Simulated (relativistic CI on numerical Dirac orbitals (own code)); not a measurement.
Method of calculation: Dirac-Coulomb-Breit CI, KLI orbitals optimised for each configuration, a model potential for QED, unscaled Slater integrals (own radial code, finite nucleus).

Configurations in the expansion (outside the closed core [Kr]): 4d10.4f14.5s, 4d10.4f14.5p, 4d10.4f14.5d, 4d10.4f13.5s2, 4d10.4f14.5f, 4d10.4f14.5g, 4d10.4f13.5s.5p, 4d9.4f14.5s2, 4d10.4f14.6s, 4d10.4f13.5s.5d, 4d10.4f14.6p, 4d10.4f13.5s.5f, 4d9.4f14.5s.5p, 4d10.4f14.6d, 4d10.4f13.5s.6s, 4d10.4f14.6f, 4d10.4f13.5s.5g. Double excitations out of closed p, d and f shells are left out; levels of such configurations are missing from the list, as are those of other unlisted configurations, and high levels can miss mixing partners.

At this charge energies of transitions that change n are usually good to better than 1 %, and those within a shell (Δn = 0) to a few per cent.

Outline of the computed level scheme of Ds L. Lowest level of each configuration: 4d10.4f14.5s 2S_1/2 at 0.000 eV; 4d10.4f14.5p 2P°_1/2 at 108.867 eV; 4d10.4f13.5s2 2F°_7/2 at 375.788 eV; 4d10.4f13.5s.5p 4D_7/2 at 472.513 eV; 4d10.4f14.5d 2D_3/2 at 521.211 eV; 4d10.4f14.5f 2F°_5/2 at 762.899 eV; 4d10.4f13.5s.5d 4P°_5/2 at 889.040 eV; 4d9.4f14.5s2 2D_5/2 at 889.284 eV; 4d10.4f14.6s 2S_1/2 at 907.233 eV.

Some strong electric-dipole decays among the lowest 45 levels: 4d10.4f14.6s 2S_1/2 → 4d10.4f14.5p 2P°_3/2 (8.5e+12 s⁻¹); 4d9.4f14.5s2 2D_5/2 → 4d10.4f13.5s2 2F°_7/2 (5.9e+12 s⁻¹); 4d10.4f13.5s.5d 2H°_11/2 → 4d10.4f13.5s.5p 2G_9/2 (4.8e+12 s⁻¹); 4d10.4f13.5s.5p 2F_7/2 → 4d10.4f13.5s2 2F°_7/2 (4.5e+12 s⁻¹); 4d10.4f13.5s.5p 2F_5/2 → 4d10.4f13.5s2 2F°_5/2 (4.5e+12 s⁻¹); 4d10.4f14.5d 2D_3/2 → 4d10.4f14.5p 2P°_1/2 (4.5e+12 s⁻¹); 4d10.4f13.5s.5p 2G_9/2 → 4d10.4f13.5s2 2F°_7/2 (4.4e+12 s⁻¹); 4d10.4f13.5s.5p 2G_7/2 → 4d10.4f13.5s2 2F°_5/2 (4.3e+12 s⁻¹).

LS names give the leading component of a level, which can be under half, so a name can repeat, a term be missing and a line seem to break the LS rules.

Timing: the calculation behind this took 0.81 s of wall time on one thread of AMD EPYC 9R45 (Zen 5). The host was shared with other jobs.
